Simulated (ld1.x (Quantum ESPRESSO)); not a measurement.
**Pseudopotential generation for lanthanum (La): ultrasoft, PBE, scalar-relativistic.**

```json
{"Element": "La (Z = 57)", "Generator": "ld1.x (Quantum ESPRESSO) 7.5", "Type": "ultrasoft", "Functional": "PBE", "Relativity": "scalar-relativistic", "Frozen core": "[Kr] 4d10 5s2", "Valence charge": "9", "Reference configuration": "4f0 5p6 5d1 6s2 6p0", "Partial waves": "6s (bound): rcut 3.05, rcutus 3.90 bohr; 6s channel at 0.75 Ry: rcut 3.05, rcutus 3.90 bohr; 5p (bound): rcut 2.35, rcutus 2.75 bohr; 6p (bound, empty): rcut 2.35, rcutus 2.75 bohr; 5d (bound): rcut 3.35, rcutus 3.55 bohr; 5d channel at 0.25 Ry: rcut 3.35, rcutus 3.55 bohr; 4f (bound, empty): rcut 1.45, rcutus 1.70 bohr; 4f channel at 0.9 Ry: rcut 1.45, rcutus 1.70 bohr", "Local potential": "all-electron potential smoothed inside 2.65 bohr (lloc = -1)", "Core correction": "none", "Augmentation charge": "PSQ, inside the norm-conserving radii"}
```

Question: Is a potential produced?

Answer: No. ld1.x (Quantum ESPRESSO) 7.5 stopped with "chargeps: negative rho": the pseudo-density turned negative during the self-consistent test, most likely because a state had been found with a wrong node count and its wave set to zero before. Before that it printed "Warning: n=1, l=0 expected 0 nodes, found 1".

Run time: the run behind this lasted 0.85 s of wall time on one thread (processor not recorded).
